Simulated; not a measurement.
Reactions of C$_{3}$H$_{7}$ClSi, SMILES `CC=C[SiH2]Cl`.

Isolated molecules relaxed with PBE0-D4/def2-TZVP; ΔE leaves out vibrations. CCSD(T)/CBS is the MP2 limit (def2-TZVPP, def2-QZVPP) plus CCSD(T) − MP2 in def2-TZVPP, frozen cores. This one scheme is used for every species, atoms too. For atomizations the MP2-based limit and the directly extrapolated one differ by several kJ/mol either way, and by 10 to 25 for some Ge, Se and Sn compounds, so smaller differences from it don't rank the levels. Double bonds are as drawn, so ΔE can hold a change between cis and trans. DFT in def2-TZVPP. Open shells (•) are unrestricted, without spin–orbit coupling. Spin–orbit coupling would lower the free atoms: a little for C, Cl, Si. One conformer a species, not always the lowest.

```tsv
reaction	PBE-D4 (kJ/mol)	PBE0-D4 (kJ/mol)	CCSD(T)/CBS(def2) (kJ/mol)
`C/C=C\[SiH2]Cl` + `C[SiH2]C` → `C[SiH](C)[SiH2]Cl` + `C=CC`	-7	-4	4
`C/C=C\[SiH2]Cl` → `C=C[SiH2]Cl` + `[CH2]` (triplet)	455	446	444
`C/C=C\[SiH2]Cl` + `C=N` → `C=N[SiH2]Cl` + `C=CC`	-43	-44	-47
`C/C=C\[SiH2]Cl` → 3 C• + Cl• + 7 H• + Si•	4616	4567	4548
```

Largest T1 diagnostic: 0.012, for `C=N[SiH2]Cl`.

Wall times of runs on species here: PBE0-D4/def2-TZVP vibrational analysis (7 runs), 1.9 s to 3 min each. They ran on 2 to 4 threads of various AMD EPYC and Arm Neoverse processors (where recorded). Some shared hosts; development build.
